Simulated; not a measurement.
Excited configurations of neutral uranium: one electron is placed in a higher orbital outside [Rn] 5f3 7s2. The ground configuration is [Rn] 5f3 6d1 7s2. Method: Dirac Kohn-Sham, PBE, spin-unpolarised, spherical densities, point nucleus; open shells are shared between the two j in proportion to 2j + 1; computed with a radial shooting solver on a logarithmic mesh with Libxc functionals. Excitation = E - E(ground); binding = E(ion) - E, where the ion is the core of charge +1; n* = 1/sqrt(2 binding) in atomic units, and the quantum defect is n - n*. Eigenvalue and <r> are those of j = l + 1/2.

| outer orbital | excitation (eV) | binding (eV) | n* | quantum defect | eigenvalue (eV) | <r> (bohr) |
|---|---|---|---|---|---|---|
| 6f | 4.465 | 0.938 | 3.810 | 2.190 | -0.423 | 16.52 |
| 7p | 1.523 | 3.879 | 1.873 | 5.127 | -1.772 | 5.769 |
| 7d | 3.890 | 1.513 | 2.999 | 4.001 | -0.712 | 11.45 |
| 7f | 4.737 | 0.666 | 4.521 | 2.479 | -0.366 | 27.61 |

The Delta-SCF ionisation energy is 5.402 eV (NIST Atomic Spectra Database: 6.194 eV, measured). Self-interaction in the functional shifts the binding energies and quantum defects, so they are the method's values and not measured ones. Spin polarisation and multiplet splitting are left out, so open shells lie too high by an amount that depends on their filling. Sharing an open shell by 2j + 1 raises it above the true ground level by a part of the spin-orbit splitting, which enters the differences from NIST.

Beside tabulated values, note that spin-unpolarised runs miss the spin-polarisation part of the exchange energy of open shells.

Timing: 6 timed runs behind this needed 0.15 to 0.21 s of wall time each (median 0.16 s), on one thread (processor not recorded).
